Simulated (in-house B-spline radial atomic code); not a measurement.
Radial electron density of the polonium ion Po²⁺, [Xe] 4f14 (5d3/2)3 (5d5/2)6 6s2 6p3. Method: Dirac-Hartree-Fock, average of the jj configuration, Fermi nucleus of rms radius 5.5628 fm. Calculated with a radial B-spline atomic code at the basis-set limit.

Columns: r (bohr), 4πr²n(r) (electrons per bohr), bar.

```
0.000372     3.26 #
0.000465    4.603 #
0.000582     6.47 ##
0.000728    9.029 ###
 0.00091    12.49 ###
 0.00114     17.2 #####
 0.00142    23.25 ######
 0.00178     31.3 #########
 0.00222    41.24 ###########
 0.00278    53.58 ###############
 0.00348    67.95 ###################
 0.00435    83.58 #######################
 0.00544    99.25 ############################
  0.0068    112.9 ###############################
  0.0085      122 ##################################
  0.0106    124.7 ###################################
  0.0133    120.8 ##################################
  0.0166    113.7 ################################
  0.0208    109.9 ###############################
   0.026    116.4 ################################
  0.0325    134.1 #####################################
  0.0406    153.2 ###########################################
  0.0508    158.1 ############################################
  0.0635    143.5 ########################################
  0.0794    127.1 ###################################
  0.0992      132 #####################################
   0.124    149.1 #########################################
   0.155    141.4 #######################################
   0.194    105.2 #############################
   0.243    86.52 ########################
   0.303    99.01 ############################
   0.379    98.48 ###########################
   0.474    67.54 ###################
   0.593    38.95 ###########
   0.741    29.09 ########
   0.927    23.92 #######
    1.16    15.73 ####
    1.45    8.812 ##
    1.81    5.205 #
    2.27    3.139 #
    2.83    1.583 
    3.54   0.5483 
    4.43   0.1169 
    5.54  0.01369 
    6.92 0.0007684 
    8.66 1.628e-05
```

On this grid the curve has 4 maxima, near 0.0106, 0.0508, 0.124, 0.303 bohr.

The 5d3/2 radial function P(r) = rR(r), positive near the nucleus, with its small component Q(r) (sign convention: Q ≈ (P' + κP/r)/2c):

| r (bohr) | P | Q |
| --- | --- | --- |
| 0.00544 | 0.001708 | 0.003622 |
| 0.0085 | 0.005028 | 0.007649 |
| 0.0133 | 0.01472 | 0.01528 |
| 0.0208 | 0.04119 | 0.02786 |
| 0.0325 | 0.1048 | 0.04389 |
| 0.0508 | 0.226 | 0.0543 |
| 0.0794 | 0.3632 | 0.04213 |
| 0.124 | 0.3132 | 0.002466 |
| 0.194 | -0.1372 | -0.02981 |
| 0.303 | -0.5595 | -0.01529 |
| 0.474 | -0.08574 | 0.01485 |
| 0.741 | 0.8695 | 0.0162 |
| 1.16 | 1.003 | 0.003635 |
| 1.81 | 0.448 | -0.0006977 |
| 2.83 | 0.0808 | -0.0003109 |
| 4.43 | 0.004563 | -2.256e-05 |

The calculation behind this took 1.2 s (wall time) on one thread (processor not recorded).
